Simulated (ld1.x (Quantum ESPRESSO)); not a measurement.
**Configuration tests for Ti (RRKJ)**

| Property | Result |
| --- | --- |
| Element | Ti |
| Generator | ld1.x (Quantum ESPRESSO) 7.5 |
| Type | norm-conserving RRKJ (Kleinman–Bylander form) |
| Functional | PBEsol |
| Relativity | fully relativistic |
| Frozen core | [Ar] |
| Valence charge | 4 |
| Reference configuration | 3d2 4s2 4p0 |
| Partial waves | 4p (bound, empty): rc 3.85 bohr; 3d (bound): rc 1.95 bohr; 4s (bound): rc 2.40 bohr |
| Local potential | the s channel |
| Core correction | none |

Open shells are filled in proportion to 2j + 1 (rel_dist='average').

Energies are relative to the spin-unpolarised reference configuration 3d2 4s2 4p0; without spin polarisation the order of configurations can differ from experiment.

| valence configuration | charge | ΔE all-electron (eV) | error AE − PS (meV) |
| --- | --- | --- | --- |
| 3d2 4s1 4p0 | +1 | 7.359 | -3.9 |
| 3d2 4s0 4p0 | +2 | 20.830 | +77 |
| 3d1 4s0 4p0 | +3 | 47.725 | +227 |
| 3d1 4s2 4p1 | 0 | 4.696 | -4.4 |
| 3d1 4s2 4p0 | +1 | 9.763 | +70 |
| 3d2 4s1 4p1 | 0 | 3.092 | -1.1 |
| 3d3 4s0 4p0 | +1 | 7.362 | -73 |

ld1.x printed “convergence not achieved” for 4 of the counted tests; their residual had stalled under 1e-8, short of the target of 1e-14.

The run behind this took 3.3 s of wall time on one thread (processor not recorded).
